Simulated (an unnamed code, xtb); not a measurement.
**Isomers of C3H7GeN3O in order of energy**

3 gas-phase structures of C3H7GeN3O, from a drawn sample of its isomers (lower ones may exist). Each was relaxed with GFN2-xTB; where two conformers were screened, the lower at r2SCAN-D4/def2-SVP is listed:

A. `COc1cn[n]([GeH3])n1`, a singlet
B. `COc1ncn[n]1[GeH3]`, a singlet
C. `N#CCC(=O)[NH][GeH2][NH2]`, a singlet

**Question.** Estimate their order in r2SCAN-D4/def2-SVP energy at these geometries, lowest first.

**Answer.** Calculated order at r2SCAN-D4/def2-SVP: C (0.0), B (26.2), A (42.3) kcal/mol.

Energies above the lowest of each column, in kcal/mol; the last columns are at B3LYP-D3(BJ)/def2-SVP geometries:

```
structure  GFN2-xTB  HF/STO-3G  r2SCAN-D4/def2-SVP  B3LYP-D3(BJ)/def2-SVP  CCSD(T)/def2-SVP + ΔMP2/def2-TZVPP
        C      21.7       12.1                 0.0                    0.0                                 0.0
        B       0.0        0.0                26.2                   28.9                                38.6
        A      18.5       14.0                42.3                   46.1                                56.7
```

CCSD(T)/def2-SVP + ΔMP2/def2-TZVPP puts C lowest; GFN2-xTB picks B, HF/STO-3G picks B. Flexible structures stand in one conformer each, not always the lowest. The ΔMP2 step shifts differences by up to 5.4 kcal/mol, which makes them less sure. ΔMP2 is the change of the MP2 energy from the smaller to the larger basis.

Programs: unnamed code, xtb 6.7.1.

Wall times with 15 atoms in the input: unnamed code (15 runs), 0.34 to 98 s each. They ran on 4 threads of Arm Neoverse V1. Each time covers all that its run computed. The hosts were shared, and the unnamed code was a development build.
